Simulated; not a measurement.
U V, 88 electrons, occupied as [Rn] 5f2 (the NIST ground configuration). All-electron calculation, scalar-relativistic Kohn-Sham, PBEsol, spin-polarised, spherical densities, finite nucleus; open shells are filled with parallel spins first (spin-orbit coupling, left out, can overturn this in heavy ions); Fermi nuclear charge, rms radius 5.8571 fm. Program: a radial shooting solver on a logarithmic mesh with Libxc functionals. Some entries of the table are withheld. Estimate them.

orbital  occ.  eigenvalue (eV)  r(max) (bohr)
1s down     1        -115921.0       0.008134
1s up       1        -115921.0       0.008134
2s up       1        -21709.45        0.04833
2s down     1        -21709.44        0.04833
2p up       3        -18059.75        0.04127
2p down     3        -18059.74        0.04127
3s up       1        -5510.932         0.1368
3s down     1        -5510.737         0.1368
3p up       3        -4497.104         0.1395
3p down     3        -4496.902         0.1395
3d up       5        -3613.497         0.1140
3d down     5        -3613.339         0.1140
4s up       1        -1432.901         0.3046
4s down     1        -1432.766         0.3046
4p up       3        -1101.445         0.3254
4p down     3        -1101.328         0.3254
4d up       5        -766.7210         0.3285
4d down     5        -766.5938         0.3285
4f up       7        -411.8959         0.2853
4f down     7        -411.7009         0.2854
5s up       1        -348.7619         0.6332
5s down     1        -348.0927         0.6329
5p up       3        -246.1487         0.7035
5p down     3        -245.2578         0.7029
5d up       5              (1)         0.7959
5d down     5              (2)         0.7947
6s up       1         -84.7586          1.337
6s down     1         -83.5611          1.339
6p up       3         -58.6450          1.577
6p down     3         -57.7033          1.582
5f up       2              (3)          1.040
5f down     0              (4)          1.039

Answer. 
(1) 5d up eigenvalue (eV): -137.7558
(2) 5d down eigenvalue (eV): -136.6258
(3) 5f up eigenvalue (eV): -40.3899
(4) 5f down eigenvalue (eV): -39.1830

The calculation behind this needed 0.24 s of wall time on one thread (processor not recorded).
